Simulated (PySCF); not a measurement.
PySCF was given this input:
```python
from pyscf import gto, scf, dft

mol = gto.Mole()
mol.atom = '''
    C    -0.57340588   -1.04248401   -0.84747629
    N     0.22580332   -0.27232099   -0.07484776
    C     1.57408486   -0.72022017    0.18317111
    C    -0.22793319    0.90634106    0.45338122
    O    -1.34568634    1.34977580    0.28262936
    H    -0.19354223   -1.95873990   -1.24751590
    H    -1.57037703   -0.70052078   -1.03182152
    H     1.56102399   -1.68796428    0.68836733
    H     2.08952465    0.00057103    0.81554840
    H     2.12384536   -0.82477924   -0.75424729
    H     0.53791799    1.41765245    1.05811220
'''
mol.basis = 'sto-3g'
mol.spin = 1
mol.verbose = 4
mol.build()

mf = dft.UKS(mol)
mf.xc = 'bhandhlyp'
mf = mf.density_fit(auxbasis='def2-universal-jkfit')
mf.kernel()
```

What does this run give for the <S^2>, HOMO energy, number of basis functions, Mulliken (on the basis functions themselves) charges in atom order?


| Quantity | Result |
|---|---|
| <S^2> | 0.779 |
| HOMO energy | -3.63 eV |
| number of basis functions | 31 |
| Mulliken (on the basis functions themselves) charges in atom order | C1 -0.08, N2 -0.25, C3 -0.12, C4 0.18, O5 -0.24, H6 0.07, H7 0.09, H8 0.09, H9 0.10, H10 0.09, H11 0.06 |

These values belong to the state on which the SCF converged, which isn't shown to be the lowest.
